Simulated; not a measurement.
Reaction (ligand exchange at the Al–N bond): `C[CH2][Al]([NH2])[OH]` + H₂S → `C[CH2][Al]([OH])[SH]` + NH₃

Computed with an electronic-structure code on PBE0-D4/def2-TZVP structures; ΔE is electronic, products minus reactants. CBS: MP2 limit from def2 TZ/QZ plus the TZ coupled-cluster correction, frozen cores. This one scheme is used for every species. Functionals use def2-TZVPP. HSE06 is defined as in plane-wave codes. Each species was taken in one conformer, which may not be the lowest.

Q: Is it downhill or uphill in electronic energy at CCSD(T)/CBS, and by how much? (Best estimate.)

A: Computed: Downhill: ΔE = -0.29 eV.

Q: What do these levels give: B97M-V, r2SCANh-D4, HSE06-D4, RPA@PBE/def2-TZVPP, MP2/def2-SVP, HF/def2-QZVPP? (An estimate is asked.)

A: Computed: B97M-V -0.32, r2SCANh-D4 -0.32, HSE06-D4 -0.36, RPA@PBE/def2-TZVPP -0.24, MP2/def2-SVP -0.26, HF/def2-QZVPP -0.23 eV.

Q: What do rigid-rotor, harmonic-oscillator terms from PBE0-D4/def2-TZVP frequencies (298.15 K, 1 bar) make of the CCSD(T)/CBS value? (Estimate.)

A: The calculation gave: ΔZPE = +0.09 eV, ΔH = -0.20 eV, ΔS = -1 J/(mol·K), ΔG = -0.20 eV. Modes under 50 cm⁻¹ make the entropy rough.

Largest T1 diagnostic among the species: 0.011.

Leaving LDA and LC-ωPBE aside and taking each functional with its dispersion term where it has one, the values, not all of them listed here, spread over 0.14 eV, from HSE06-D4 to CAM-B3LYP-D4. LDA lies +0.05 eV from PBE without D4. At CCSD(T), def2-SVP lies +0.05 eV from the extrapolated value and def2-TZVPP +0.02 eV.

Wall times of runs on species here (3 to 13 atoms): PBE0-D4/def2-TZVPP single point (4 runs), 0.25 to 3.4 s each on 2 to 4 threads, plus one NVIDIA H100 GPU for one of the runs; PBE0-D4/def2-TZVP vibrational analysis (4 runs), 2.9 s to 2.5 min each on 2 to 4 threads, plus one NVIDIA H100 GPU for one of the runs. They ran on AMD EPYC 7R13 or Arm Neoverse V2 (where recorded). Some hosts and some GPUs were shared, so the times are rough. The program was a development build.
